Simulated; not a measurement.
`CCCBN` and `NBCN` differ in one atom or group.

PBE0-D4/def2-TZVP geometries, multiplicity 1. Each molecule was computed in one conformer, which needn't be the lowest.

| property | `CCCBN` |
| --- | --- |
| size of the dipole moment (B3LYP/def2-TZVPP) / D | 1.66 |
| size of the dipole moment (ωB97M-V/def2-TZVPP) / D | 1.68 |
| LUMO energy (PBE/def2-TZVPP) / eV | -0.38 |
| HOMO–LUMO gap (PBE0/def2-TZVPP) / eV | 8.64 |
| LUMO energy (ωB97M-V/def2-TZVPP) / eV | 2.32 |
| HOMO–LUMO gap (ωB97M-V/def2-TZVPP) / eV | 12.68 |

Q: Give the same properties after the change, and the shifts. (Estimate.)

A: the program gave:
```csv
property,`NBCN`,shift
size of the dipole moment (B3LYP/def2-TZVPP) / D,2.47,0.81
size of the dipole moment (ωB97M-V/def2-TZVPP) / D,2.50,0.82
LUMO energy (PBE/def2-TZVPP) / eV,-0.49,-0.11
HOMO–LUMO gap (PBE0/def2-TZVPP) / eV,6.99,-1.65
LUMO energy (ωB97M-V/def2-TZVPP) / eV,2.22,-0.10
HOMO–LUMO gap (ωB97M-V/def2-TZVPP) / eV,11.15,-1.53
```

With PBE0 the HOMO rises by 1.54 eV and the LUMO falls by 0.12 eV, so the gap narrows by about 1.66 eV. PBE moves the HOMO by 1.68 eV and ωB97M-V by 1.43 eV. Dipoles are sizes alone; their direction can turn.

B3LYP here is the variant with VWN-RPA as its local correlation; programs differ in this.

Positive LUMOs are unbound, so they and the gaps depend on the basis.

Wall times of runs on species here (11 to 15 atoms): PBE0-D4/def2-TZVPP single point (2 runs), 2.5 to 3.4 s each on 2 to 4 threads; PBE0-D4/def2-TZVP vibrational analysis, 2.8 min on 2 threads. They ran on Arm Neoverse V2 or Intel Xeon Platinum 8259CL. The hosts were shared, so the times are rough. The program was a development build.
